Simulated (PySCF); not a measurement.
**Correlation energy of Rf⁹⁸⁺ (rutherfordium, charge +98)**

[He] 2s2 2p2, high-spin 3P determinant. Computed with PySCF 2.14 in an even-tempered Gaussian basis (17 s from 97 bohr⁻², ratio 2.2; 10 p from 130 bohr⁻², ratio 2.2; 5 d from 460 bohr⁻², ratio 2.4; 5 f from 690 bohr⁻², ratio 2.4; 4 g from 1000 bohr⁻², ratio 2.4), with the non-relativistic Hamiltonian (point nucleus). Frozen: nothing; 6 electrons correlated; the 11 highest virtual orbitals of each spin left out.

MP2 pair energies summed by pair of shells (mhartree):

```
 pair   energy  share (%)
2s-2s  -187.75       55.5
2s-2p   -69.22       20.5
1s-1s   -38.86       11.5
1s-2p   -19.61        5.8
1s-2s   -12.97        3.8
2p-2p    -9.68        2.9
```

Total MP2 correlation energy: -338.10 mhartree.

At this charge a non-relativistic calculation is a model, useful for the Z dependence of the correlation energy.

Spin-orbit coupling is strong in this species, so the high-spin LS determinant is a model state.
